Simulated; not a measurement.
Computed with an electronic-structure code on PBE0-D4/def2-TZVP structures; ΔE is electronic, products minus reactants. CBS: MP2 limit from def2 TZ/QZ plus the TZ coupled-cluster correction, frozen cores. This one scheme is used for every species. DFT in def2-TZVPP. One conformer a species, not always the lowest.

Consider the substitution at a C–N bond: `BN(C)[SiH2]C` + `C[NH][AlH][Cl]` → `C[N](C)[AlH][Cl]` + `BN[SiH2]C`.

Is it downhill or uphill in electronic energy at CCSD(T)/CBS, and by how much? (Estimate.)

Computed: Downhill: ΔE = -4.7 kJ/mol.

What do these levels give: revPBE-D4, BLYP-D4, r2SCAN-D4, BHLYP-D4, CAM-B3LYP-D4, B2PLYP, BLYP, r2SCAN, BHLYP, MP2/def2-SVP, SCS-MP2/def2-TZVPP, CCSD/CBS(def2)? (Best estimate.)

The program gave: revPBE-D4 -4.8, BLYP-D4 -5.0, r2SCAN-D4 -6.9, BHLYP-D4 -6.1, CAM-B3LYP-D4 -5.8, B2PLYP -6.8, BLYP -7.4, r2SCAN -7.3, BHLYP -7.5, MP2/def2-SVP -8.5, SCS-MP2/def2-TZVPP -5.9, CCSD/CBS(def2) -5.0 kJ/mol.

Largest T1 diagnostic among the species: 0.012.

At CCSD(T), def2-SVP lies −3.3 kJ/mol from the extrapolated value and def2-TZVPP −0.8 kJ/mol. Leaving LDA and LC-ωPBE aside and taking each functional with its dispersion term where it has one, the values, not all of them listed here, spread over 3.5 kJ/mol, from B97M-V to revPBE-D4.

Wall times of runs on species here (9 to 15 atoms): LC-wPBE/def2-TZVPP single point (3 runs), 2.5 to 4.2 s each; PBE0-D4/def2-TZVP vibrational analysis (4 runs), 2.5 to 4.2 min each. They ran on 2 to 4 threads of Arm Neoverse V2 (where recorded). Some hosts were shared with other jobs. The program was a development build.
